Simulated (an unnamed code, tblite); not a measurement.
Species of one formula, C4H16Cl2N4Ni (triplet), each relaxed with r2SCAN-D4/def2-SVP in the unnamed code.

The xTB rows come from tblite. Correlated methods freeze 23 core orbitals; core or outer-core shells of Ni are correlated, in sets that lack core-valence functions. Single mean-field runs in def2-TZVP are fitted with def2-universal-jkfit.

Run but left out: HF/STO-3G (A: ⟨S²⟩ 3.00, where a pure state has 2.00).

Other spin states weren't relaxed.

A: cis-NiCl2(en)2 (C₄H₁₆Cl₂N₄Ni)

B: trans-NiCl2(en)2 (C₄H₁₆Cl₂N₄Ni)

Question: Estimate their order by electronic energy at RPA@PBE/def2-TZVP, counted from the lowest.

Answer: B (0.00) < A (0.55), in eV.

Question: Do the other levels pick the same lowest one?

Answer: All that were run do. Energies above each level's lowest (eV):

```json
{"level": "GFN1-xTB", "A": "0.46", "B": "0.00"}
{"level": "GFN2-xTB", "A": "0.28", "B": "0.00"}
{"level": "HF/def2-TZVP", "A": "0.55", "B": "0.00"}
{"level": "PBE-D4/def2-SVP", "A": "0.46", "B": "0.00"}
{"level": "PBE-D4/def2-TZVP", "A": "0.48", "B": "0.00"}
{"level": "r2SCAN-D4/def2-TZVP", "A": "0.55", "B": "0.00"}
{"level": "PBE0-D4/def2-SVP", "A": "0.50", "B": "0.00"}
{"level": "PBE0-D4/def2-TZVP", "A": "0.53", "B": "0.00"}
{"level": "BHLYP-D4/def2-TZVP", "A": "0.54", "B": "0.00"}
{"level": "RPA@PBE/def2-TZVP", "A": "0.55", "B": "0.00"}
{"level": "MP2/def2-TZVP", "A": "0.58", "B": "0.00"}
```
Point groups (tolerance 0.1 Å): A C2, B D2. A and B have the same bonds, so they are conformers or stereoisomers.

Timing (inputs of 27 atoms), wall time on AMD EPYC 7R13: BHLYP-D4/def2-TZVP single point in the unnamed code (2 runs), 12 to 13 s each on one NVIDIA H100 GPU, with 2 threads. The hosts and some GPUs were shared with other jobs. The unnamed code was a development build.
